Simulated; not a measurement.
Reactions of B₂H₆Si, SMILES `B[SiH2]B`.

Program: an electronic-structure code. Geometries: PBE0-D4/def2-TZVP. ΔE: electronic, gas phase. CBS: MP2 limit from def2 TZ/QZ plus the TZ coupled-cluster correction, frozen cores. This one scheme is used for every species, atoms too. DFT in def2-TZVPP. Open shells (•) are unrestricted, without spin–orbit coupling. Spin–orbit coupling would lower the free atoms: a little for B, Si. Bonds to Br, Ge are less sure, by a few kJ/mol each and by 10 to 20 or more in all where they break to atoms, as the def2 sets lack core-valence functions. Scalar relativity is left out up to krypton. One conformer a species, not always the lowest.

```json
{"reaction": "`B[SiH2]B` + `N[SiH3]` → `B[SiH2]N[SiH3]` + BH₃", "CCSD(T)/CBS(def2) (eV)": "-0.64"}
{"reaction": "`B[SiH2]B` → `BB` + `[SiH2]`", "CCSD(T)/CBS(def2) (eV)": "?"}
{"reaction": "`B[SiH2]B` + `FC[CH](Cl)[GeH3]` → `B[CH](Cl)[GeH3]` + `B[SiH2]CF`", "CCSD(T)/CBS(def2) (eV)": "?"}
{"reaction": "`B[SiH2]B` + `OB[SiH3]` → `BBO` + `B[SiH2][SiH3]`", "CCSD(T)/CBS(def2) (eV)": "-0.25"}
{"reaction": "`B[SiH2]B` + `CCO` → `B[SiH2]OCC` + BH₃", "CCSD(T)/CBS(def2) (eV)": "-0.97"}
{"reaction": "`B[SiH2]B` + `O[SiH2]F` → `B[SiH2]O[SiH2]F` + BH₃", "CCSD(T)/CBS(def2) (eV)": "-1.14"}
{"reaction": "`B[SiH2]B` → 2 B• + 6 H• + Si•", "CCSD(T)/CBS(def2) (eV)": "28.26"}
{"reaction": "`B[SiH2]B` + `C=N` → `B[SiH2]N=C` + BH₃", "CCSD(T)/CBS(def2) (eV)": "?"}
{"reaction": "`B[SiH2]B` + HBr → `B[SiH2]Br` + BH₃", "CCSD(T)/CBS(def2) (eV)": "-1.07"}
{"reaction": "`B[SiH2]B` + `BO` → `BO[SiH2]B` + BH₃", "CCSD(T)/CBS(def2) (eV)": "-0.91"}
```

Question: Fill in the missing values. (An estimate is asked.)

Answer: The calculation gave: `B[SiH2]B` → `BB` + `[SiH2]`: +2.11 eV; `B[SiH2]B` + `FC[CH](Cl)[GeH3]` → `B[CH](Cl)[GeH3]` + `B[SiH2]CF`: -0.40 eV; `B[SiH2]B` + `C=N` → `B[SiH2]N=C` + BH₃: -0.42 eV.

Largest T1 diagnostic: 0.015, for `B[SiH2]B`.

Wall times of runs on species here (2 to 14 atoms): PBE0-D4/def2-TZVPP single point (22 runs), 0.25 to 6.5 s each on 2 to 4 threads; PBE0-D4/def2-TZVP relaxation (22 runs), 1.3 to 80 s each on 2 to 4 threads, plus one NVIDIA H100 GPU for one of the runs; CCSD(T)/def2-TZVPP single point (22 runs), 0.35 s to 5.1 min each on 2 to 4 threads, plus one NVIDIA H100 GPU for one of the runs; PBE0-D4/def2-TZVP vibrational analysis (19 runs), 0.9 s to 3.8 min each on 2 to 4 threads. They ran on various AMD EPYC and Arm Neoverse processors (where recorded). Some hosts and some GPUs were shared, and the program was a development build.
